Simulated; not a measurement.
The numbers below are computed, except where a source is named.
Q: All-electron atom: Am8+ in [Rn] 7s1 (not the ground configuration). Code: a radial shooting solver on a logarithmic mesh with Libxc functionals. Model: scalar-relativistic Kohn-Sham, PBEsol, spin-polarised, spherical densities, point nucleus; open shells are filled with parallel spins first (spin-orbit coupling, left out, can overturn this in heavy ions). Some entries of the table are withheld. Estimate them.

| orbital | occ. | eigenvalue (hartree) | <r^2> (bohr^2) |
|---|---|---|---|
| 1s up | 1 | -4621.526 | 0.0002382 |
| 1s down | 1 | -4621.525 | 0.0002382 |
| 2s up | 1 | -878.9812 | 0.003545 |
| 2s down | 1 | -878.9805 | 0.003545 |
| 2p up | 3 | -721.9233 | 0.003232 |
| 2p down | 3 | -721.9226 | 0.003232 |
| 3s up | 1 | -228.0927 | 0.02272 |
| 3s down | 1 | -228.0921 | 0.02272 |
| 3p up | 3 | -184.8720 | 0.02472 |
| 3p down | 3 | -184.8713 | 0.02472 |
| 3d up | 5 | -149.4082 | 0.02064 |
| 3d down | 5 | -149.4075 | 0.02064 |
| 4s up | 1 | -62.97316 | 0.1041 |
| 4s down | 1 | -62.97216 | 0.1041 |
| 4p up | 3 | -48.87568 | 0.1227 |
| 4p down | 3 | -48.87458 | 0.1227 |
| 4d up | 5 | -35.40013 | 0.1332 |
| 4d down | 5 | -35.39893 | 0.1332 |
| 4f up | 7 | -21.36325 | 0.1294 |
| 4f down | 7 | -21.36205 | 0.1294 |
| 5s up | 1 | -18.02093 | 0.4314 |
| 5s down | 1 | -18.01884 | 0.4314 |
| 5p up | 3 | -13.52861 | 0.5450 |
| 5p down | 3 | -13.52607 | 0.5449 |
| 5d up | 5 | -8.94754 | 0.7187 |
| 5d down | 5 | -8.94405 | 0.7184 |
| 6s up | 1 | -6.09349 | 1.736 |
| 6s down | 1 | -6.08603 | 1.730 |
| 6p up | 3 | -4.74122 | 2.321 |
| 6p down | 3 | -4.72850 | 2.302 |
| 6d up | 0 | -3.34051 | 3.461 |
| 6d down | 0 | -3.31313 | 3.409 |
| 7s up | 1 | (1) | 5.919 |
| 7s down | 0 | (2) | 5.889 |
| 7p up | 0 | -2.37948 | (3) |
| 7p down | 0 | -2.32879 | (4) |

A: 
(1) 7s up eigenvalue (hartree): -2.87052
(2) 7s down eigenvalue (hartree): -2.82053
(3) 7p up <r^2> (bohr^2): 7.738
(4) 7p down <r^2> (bohr^2): 7.703

Timing: the run behind this took 0.36 s (wall time) on one thread (processor not recorded).
